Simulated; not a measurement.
# Relative stability

The two ends of one reaction step of C2H11NSi, closed shell (PBE0-D4/def2-TZVP).

A:

```csv
atom,x (Å),y (Å),z (Å)
Si1,-1.4759,-1.1097,0.3903
C2,0.0601,-1.3899,1.4167
H3,-1.8021,0.3355,0.2494
H4,-1.3719,-1.7225,-0.9602
H5,-2.6445,-1.7451,1.0695
H6,1.4556,0.3069,-1.8911
N7,0.6637,0.6090,-1.3382
C8,0.9680,1.8362,-0.6221
H9,0.2384,-2.4585,1.5578
H10,-0.0436,-0.9323,2.4033
H11,0.9219,-0.9527,0.9115
H12,-0.1065,0.7492,-1.9793
H13,1.2370,2.6920,-1.2564
H14,1.7962,1.6583,0.0678
H15,0.1038,2.1234,-0.0188
```

B:

```
15
angstrom
Si -1.9475 0.1488 -0.5290
C 1.4991 -1.7250 1.1362
H -2.9918 1.2188 -0.5676
H -2.3947 -0.9656 -1.4040
H -1.8411 -0.2964 0.8865
H 1.0159 -1.2248 0.2966
N -0.3895 0.6294 -1.0681
C 0.4003 1.6351 -0.3901
H 0.8497 -2.5161 1.5109
H 1.6841 -1.0043 1.9331
H 2.4464 -2.1573 0.8136
H -0.1955 0.5606 -2.0543
H 1.4669 1.4888 -0.5828
H 0.2570 1.5434 0.6900
H 0.1407 2.6644 -0.6708
```

Basis: def2-TZVPP; cores frozen in the correlated methods. B3LYP uses VWN-RPA correlation.

(1) Which structure is lower at CCSD(T), and by how much? (To be estimated.)

T1 diagnostic: at most 0.010.

Answers

(1) The calculation gives: B, by 0.449 eV (electronic energy, against the other). By their contacts, A is a complex of CH₆Si ([CH3][SiH3]) + CH₅N ([CH3][NH2]) and B is a complex of CH₇NSi ([CH3][NH][SiH3]) + CH₄.

All methods give the same order:

| method | E(B) − E(A) (eV) |
| --- | --- |
| SPW92 | -0.367 |
| PBE-D4 | -0.389 |
| BLYP-D4 | -0.466 |
| r2SCAN-D4 | -0.441 |
| B97M-V | -0.433 |
| PBE0-D4 | -0.406 |
| B3LYP-D4 | -0.475 |
| r2SCAN0-D4 | -0.444 |
| BHLYP-D4 | -0.497 |
| CAM-B3LYP-D4 | -0.485 |
| wB97X-V | -0.439 |
| wB97M-V | -0.427 |
| B2PLYP | -0.489 |
| PBE-QIDH | -0.444 |
| RPA on PBE | -0.453 |
| HF | -0.561 |
| MP2 | -0.479 |
| CCSD | -0.461 |
| CCSD(T) | -0.449 |

Labels in which every atom is bracketed show which atoms are joined, not bond orders.

For scale, one of the runs: CCSD(T)/def2-TZVPP, 289 basis functions, launched by `dft run in.yaml --threads 8 --pin off --events-out ev --progress --plain --max-ram 19148MiB`. Time: 96 s of wall clock on 8 CPU threads of an Arm Neoverse V2; the host was shared. Peak host memory: 9 GiB.
